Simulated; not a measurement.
Dynamic dipole polarisability and lines of the francium ion Fr+, [Rn]. All-electron calculation, scalar-relativistic Kohn-Sham, LB94 model potential, spin-unpolarised, spherical densities, finite nucleus; Fermi nuclear charge, rms radius of each element as measured or else 0.836 A^(1/3) + 0.57 fm. Program: a radial shooting solver on a logarithmic mesh with Libxc functionals. Time-dependent linear response with the Hartree and adiabatic LDA kernel, continuum included through the Sternheimer equations, no spin-orbit coupling, so fine structure and intercombination lines are absent. Lines are the poles of the dipole polarisability below minus the highest occupied eigenvalue, found on a grid refined at the orbital gaps; the lowest seven at most are given, and weak or close lines can be missed. The first line takes the name of the lowest orbital gap if no other gap lies below it; otherwise a line is named after a gap within 0.6 % of it, if that gap stands alone.

photon energy (eV)  alpha (bohr^3)
0                            19.90
1.119                        19.99
2.611                        20.40
4.103                        21.21
5.595                        22.53
7.088                        24.62
8.580                        28.05
10.072                       34.63
11.564                       59.96
13.056                       27.75
14.548                       83.61
16.040                      -194.9
17.533                      -17.31
19.025                       88.71
20.517                      -147.4
22.009                      -1.537

Lines (eV, oscillator strength): 12.152 (102.0 nm, 6p-7s), f = 0.523; 15.643 (79.26 nm, unassigned), f = 3.49; 18.023 (68.79 nm, 6p-8s), f = 0.171; 19.165 (64.69 nm, unassigned), f = 0.726; 19.956 (62.13 nm, 6p-9s), f = 0.0679; 20.477 (60.55 nm, unassigned), f = 0.303; 20.890 (59.35 nm, unassigned), f = 0.0345. Higher lines, where found, are left out when the end of the mesh affects them. Those listed give 79 % of the static polarisability (sum of f/w^2). Orbital energy gaps for comparison: 6p-7s 12.034 eV; 6p-6d 13.853 eV; 6p-8s 17.986 eV; 6p-7d 18.754 eV; 6p-9s 19.941 eV. At laser wavelengths: 1550 nm 19.94, 1064 nm 19.99, 780 nm 20.08, 532 nm 20.30, 355 nm 20.83, 266 nm 21.64, 193 nm 23.57 bohr^3.

Cost: the run behind this took 14 s of wall time on one thread (processor not recorded).
